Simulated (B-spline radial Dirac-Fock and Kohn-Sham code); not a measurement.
## Internal conversion coefficients of No at 221 keV

Z = 102 (nobelium), transition energy 221 keV. The computed values come from a radial atomic solver: a Dirac-Hartree-Slater potential of the neutral atom with a Latter tail (no hole, which puts coefficients of high multipoles low close above an edge), finite nucleus with surface currents. Subshells that would emit electrons below 1 keV are left out.

| subshell | electron energy (keV) | E1 | E2 | M1 | M2 | M5 |
| --- | --- | --- | --- | --- | --- | --- |
| K | 70.99 | 0.0719 | 0.120 | 4.52 | 11.9 | 33.7 |
| L1 | 191.72 | 0.0101 | 0.0705 | 0.879 | 4.39 | 310 |
| L2 | 192.57 | 0.00496 | 0.458 | 0.139 | 0.713 | 95.7 |
| L3 | 199.12 | 0.00278 | 0.167 | 0.00288 | 0.552 | 996 |
| M1 | 213.35 | 0.00238 | 0.0208 | 0.215 | 1.18 | 121 |
| M2 | 213.76 | 0.00124 | 0.128 | 0.0384 | 0.212 | 36.2 |
| M3 | 215.31 | 0.000749 | 0.0502 | 0.000821 | 0.170 | 393 |
| M4 | 215.96 | 3.89e-05 | 0.000864 | 4.17e-05 | 0.00338 | 13.0 |
| M5 | 216.26 | 3.94e-05 | 0.000323 | 2.24e-05 | 0.000153 | 32.7 |
| N1 | 218.93 | 0.000674 | 0.00622 | 0.0614 | 0.344 | 38.6 |
| N2 | 219.12 | 0.000347 | 0.0369 | 0.0110 | 0.0617 | 11.2 |
| N3 | 219.55 | 0.000212 | 0.0146 | 0.000235 | 0.0498 | 122 |
| N4 | 219.86 | 1.27e-05 | 0.000288 | 1.38e-05 | 0.00114 | 4.59 |
| N5 | 219.94 | 1.28e-05 | 0.000105 | 7.35e-06 | 5.05e-05 | 11.6 |
| N6 | 220.35 | 1.07e-07 | 8.25e-07 | 6.43e-08 | 5.62e-07 | 0.0495 |
| N7 | 220.37 | 1.32e-07 | 8.63e-07 | 6.35e-08 | 3.28e-07 | 0.0373 |
| total |  | 0.0958 | 1.09 | 5.89 | 19.7 | 2280 |

Question: For a pure M2 transition, what fraction of decays emits a photon?

Answer: 1/(1 + α) = 0.0483 with the total α = 19.7; the total includes the outer subshells that are not listed.
